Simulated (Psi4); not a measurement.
Psi4 was given this input:
```
memory 2 GB

molecule {
1 1
F     2.23853571    1.13805035   -0.65904109
C     1.52229357    0.62936949    0.20176297
C     0.52200835    0.06897735    0.72941571
F     0.17355070   -0.34431065    1.89373400
C    -0.79947371   -0.27767604   -0.34360917
F    -1.78402896    0.37374481    0.17530030
F    -0.52934853    0.10970854   -1.54745426
F    -0.92859439   -1.55764024   -0.25425196
}

set {
  basis sto-3g
}

energy('wb97x-v')
print_variables()
```

### Question
What number of basis functions does WB97X-V/STO-3G (Psi4) give?

### Answer
40

### Question
Estimate the nuclear repulsion energy that WB97X-V/STO-3G returns for this input.

### Answer
402.2070 Eh

### Question
Roughly what does it cost on one core?

### Answer
about 90 core-seconds (a rough figure).
